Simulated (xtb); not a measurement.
xtb input (GFN2-xTB):

```bash
xtb mol.xyz --gfn 2 --sp --chrg 1 --uhf 1
```
mol.xyz:
```
4

Sn     0.09740211    -0.03165400    -0.02386111
O      1.78791550    -0.58104164    -0.43799501
F     -0.94730905    -0.26704864     1.55563318
F     -1.18307202     0.95938567    -1.03374258
```

Output:

```
           -------------------------------------------------
          |                Calculation Setup                |
           -------------------------------------------------

           -------------------------------------------------
          |                 G F N 2 - x T B                 |
           -------------------------------------------------

        Reference                      10.1021/acs.jctc.8b01176
      * Hamiltonian:
        H0-scaling (s, p, d)           1.850000    2.230000    2.230000
        zeta-weighting                 0.500000
      * Dispersion:
        s8                             2.700000
        a1                             0.520000
        a2                             5.000000
        s9                             5.000000
      * Repulsion:
        kExp                           1.500000    1.000000
        rExp                           1.000000
      * Coulomb:
        alpha                          2.000000
        third order                    shell-resolved
        anisotropic                    true
        a3                             3.000000
        a5                             4.000000
        cn-shift                       1.200000
        cn-exp                         4.000000
        max-rad                        5.000000

          ...................................................
          :                      SETUP                      :
          :.................................................:
          :  # basis functions                  22          :
          :  # atomic orbitals                  21          :
          :  # shells                            9          :
          :  # electrons                        23          :
          :  max. iterations                   250          :
          :  Hamiltonian                  GFN2-xTB          :
          :  restarted?                      false          :
          :  GBSA solvation                  false          :
          :  PC potential                    false          :
          :  electronic temp.          300.0000000     K    :
          :  accuracy                    1.0000000          :
          :  -> integral cutoff          0.2500000E+02      :
          :  -> integral neglect         0.1000000E-07      :
          :  -> SCF convergence          0.1000000E-05 Eh   :
          :  -> wf. convergence          0.1000000E-03 e    :
          :  Broyden damping             0.4000000          :
          :  net charge                          1          :
          :  unpaired electrons                  1          :
          ...................................................

 iter      E             dE          RMSdq      gap      omega  full diag
   1      5.7068558  0.570686E+01  0.417E+01    0.86       0.0  T
   2     -9.5926887 -0.152995E+02  0.368E+01   34.82       1.0  T
   3    -10.8879582 -0.129527E+01  0.212E+01   16.02       1.0  T
   4    -14.0718184 -0.318386E+01  0.160E+01    5.17       1.0  T
   5    -13.1747877  0.897031E+00  0.136E+01    7.09       1.0  T
   6    -14.1251759 -0.950388E+00  0.112E+01    4.53       1.0  T
   7    -14.1811707 -0.559948E-01  0.103E+01    5.17       1.0  T
   8    -14.5367639 -0.355593E+00  0.128E+01    2.62       1.0  T
   9    -14.5799559 -0.431920E-01  0.108E+01    2.68       1.0  T
  10    -13.5991263  0.980830E+00  0.170E+01    2.18       1.0  T
  11    -14.4645595 -0.865433E+00  0.101E+01    2.69       1.0  T
  12    -14.4596780  0.488151E-02  0.102E+01    2.69       1.0  T
  13    -14.7571711 -0.297493E+00  0.664E+00    3.12       1.0  T
  14    -14.8091216 -0.519505E-01  0.587E+00    3.27       1.0  T
  15    -14.8440159 -0.348942E-01  0.539E+00    3.35       1.0  T
  16    -14.8444484 -0.432544E-03  0.543E+00    3.35       1.0  T
  17    -14.9460858 -0.101637E+00  0.360E+00    3.53       1.0  T
  18    -14.9643833 -0.182974E-01  0.302E+00    3.54       1.0  T
  19    -14.9629813  0.140193E-02  0.308E+00    3.54       1.0  T
  20    -14.9674176 -0.443628E-02  0.273E+00    3.55       1.0  T
  21    -14.9613744  0.604323E-02  0.300E+00    3.54       1.0  T
  22    -14.9603136  0.106080E-02  0.289E+00    3.53       1.0  T
  23    -14.9611115 -0.797932E-03  0.273E+00    3.52       1.0  T
  24    -14.9693176 -0.820612E-02  0.164E+00    3.53       1.0  T
  25    -14.9514325  0.178851E-01  0.201E+00    3.54       1.0  T
  26    -14.9632859 -0.118534E-01  0.155E+00    3.55       1.0  T
  27    -14.9625024  0.783528E-03  0.135E+00    3.53       1.0  T
  28    -14.9686600 -0.615761E-02  0.765E-01    3.52       1.0  T
  29    -14.9696078 -0.947781E-03  0.526E-01    3.52       1.0  T
  30    -14.9702034 -0.595621E-03  0.366E-01    3.52       1.0  T
  31    -14.9703551 -0.151647E-03  0.305E-01    3.51       1.0  T
  32    -14.9705459 -0.190847E-03  0.213E-01    3.51       1.0  T
  33    -14.9706911 -0.145153E-03  0.108E-01    3.51       1.0  T
  34    -14.9707213 -0.301885E-04  0.597E-02    3.51       1.0  T
  35    -14.9707314 -0.101589E-04  0.253E-02    3.51       2.0  T
  36    -14.9707333 -0.190770E-05  0.798E-03    3.51       6.3  T
  37    -14.9707336 -0.261915E-06  0.390E-03    3.51      12.8  T
  38    -14.9707336 -0.110017E-07  0.133E-03    3.51      37.6  T
  39    -14.9707336  0.326454E-09  0.169E-03    3.51      29.6  T
  40    -14.9707336 -0.675853E-08  0.484E-04    3.51     103.2  T
  41    -14.9707336 -0.668161E-09  0.129E-04    3.51     387.2  T

   *** convergence criteria satisfied after 41 iterations ***

         #    Occupation            Energy/Eh            Energy/eV
      -------------------------------------------------------------
         1        2.0000           -1.2383118             -33.6962
       ...           ...                  ...                  ...
         6        2.0000           -0.8379162             -22.8009
         7        2.0000           -0.8284509             -22.5433
         8        2.0000           -0.8250863             -22.4517
         9        1.9994           -0.8226198             -22.3846
        10        1.9949           -0.8206419             -22.3308
        11        1.8682           -0.8174291             -22.2434
        12        1.1377           -0.8138953             -22.1472 (HOMO)
        13                         -0.6850216             -18.6404 (LUMO)
        14                         -0.4956759             -13.4880
        15                         -0.4663080             -12.6889
        16                         -0.4366807             -11.8827
        17                         -0.4345766             -11.8254
       ...                                ...                  ...
        21                          0.0271432               0.7386
      -------------------------------------------------------------
                  HL-Gap            0.1288737 Eh            3.5068 eV
             Fermi-level           -0.7825484 Eh          -21.2942 eV

 SCC (total)                   0 d,  0 h,  0 min,  0.009 sec
 SCC setup                      ...        0 min,  0.000 sec (  1.596%)
 Dispersion                     ...        0 min,  0.000 sec (  0.339%)
 classical contributions        ...        0 min,  0.000 sec (  0.226%)
 integral evaluation            ...        0 min,  0.001 sec (  7.960%)
 iterations                     ...        0 min,  0.007 sec ( 77.185%)
 molecular gradient             ...        0 min,  0.001 sec ( 11.526%)
 printout                       ...        0 min,  0.000 sec (  1.012%)

         :::::::::::::::::::::::::::::::::::::::::::::::::::::
         ::                     SUMMARY                     ::
         :::::::::::::::::::::::::::::::::::::::::::::::::::::
         :: total energy             -14.961449215203 Eh    ::
         :: gradient norm              0.021320766459 Eh/a0 ::
         :: HOMO-LUMO gap              3.506830555927 eV    ::
         ::.................................................::
         :: SCC energy               -14.970733392498 Eh    ::
         :: -> isotropic ES            0.095975900926 Eh    ::
         :: -> anisotropic ES          0.004190943693 Eh    ::
         :: -> anisotropic XC         -0.008918166781 Eh    ::
         :: -> dispersion             -0.001492741130 Eh    ::
         :: repulsion energy           0.009284177296 Eh    ::
         :: add. restraining           0.000000000000 Eh    ::
         :: total charge               1.000000000000 e     ::
         :::::::::::::::::::::::::::::::::::::::::::::::::::::

           -------------------------------------------------
          |                Property Printout                |
           -------------------------------------------------

    * Orbital Energies and Occupations

         #    Occupation            Energy/Eh            Energy/eV
      -------------------------------------------------------------
         1        2.0000           -1.2383118             -33.6962
         2        2.0000           -1.1171890             -30.4003
         3        2.0000           -1.0728170             -29.1928
         4        2.0000           -0.9662516             -26.2930
         5        2.0000           -0.8394908             -22.8437
         6        2.0000           -0.8379162             -22.8009
         7        2.0000           -0.8284509             -22.5433
         8        2.0000           -0.8250863             -22.4517
         9        1.9994           -0.8226198             -22.3846
        10        1.9949           -0.8206419             -22.3308
        11        1.8682           -0.8174291             -22.2434
        12        1.1377           -0.8138953             -22.1472 (HOMO)
        13                         -0.6850216             -18.6404 (LUMO)
        14                         -0.4956759             -13.4880
        15                         -0.4663080             -12.6889
        16                         -0.4366807             -11.8827
        17                         -0.4345766             -11.8254
        18                         -0.4149609             -11.2917
        19                         -0.3344386              -9.1005
        20                          0.0115175               0.3134
        21                          0.0271432               0.7386
      -------------------------------------------------------------
                  HL-Gap            0.1288737 Eh            3.5068 eV
             Fermi-level           -0.7825484 Eh          -21.2942 eV

     #   Z          covCN         q      C6AA      α(0)
     1  50 Sn       2.197     0.734   404.399    42.498
     2   8 O        0.778     0.132    13.482     4.921
     3   9 F        0.710     0.067     8.821     3.507
     4   9 F        0.710     0.067     8.821     3.507

 Mol. C6AA /au·bohr⁶  :        843.737264
 Mol. C8AA /au·bohr⁸  :      69071.142768
 Mol. α(0) /au        :         54.433784

Wiberg/Mayer (AO) data.
largest (>0.10) Wiberg bond orders for each atom

 ---------------------------------------------------------------------------
     #   Z sym  total        # sym  WBO       # sym  WBO       # sym  WBO
 ---------------------------------------------------------------------------
     1  50 Sn   2.994 --     2 O    1.215     4 F    0.889     3 F    0.889
     2   8 O    2.064 --     1 Sn   1.215     3 F    0.424     4 F    0.424
     3   9 F    1.452 --     1 Sn   0.889     2 O    0.424     4 F    0.138
     4   9 F    1.452 --     1 Sn   0.889     2 O    0.424     3 F    0.138
 ---------------------------------------------------------------------------

Topologies differ in total number of bonds
Writing topology from bond orders to xtbtopo.mol

molecular dipole:
                 x           y           z       tot (Debye)
 q only:        0.309      -0.101      -0.076
   full:        0.116      -0.038      -0.028       0.319
molecular quadrupole (traceless):
                xx          xy          yy          xz          yz          zz
Note: The following floating-point exceptions are signalling: IEEE_UNDERFLOW_FLAG IEEE_DENORMAL
normal termination of xtb
 q only:        1.415      -1.062      -1.105      -0.652      -0.324      -0.310
  q+dip:        0.261      -0.138      -0.120      -0.104       0.035      -0.141
   full:       -2.745       2.214       2.365       1.306       0.879       0.381

           -------------------------------------------------
          | TOTAL ENERGY              -14.961449215203 Eh   |
          | GRADIENT NORM               0.021320766459 Eh/α |
          | HOMO-LUMO GAP               3.506830555927 eV   |
           -------------------------------------------------

------------------------------------------------------------------------
------------------------------------------------------------------------
 total:
 SCF:
```
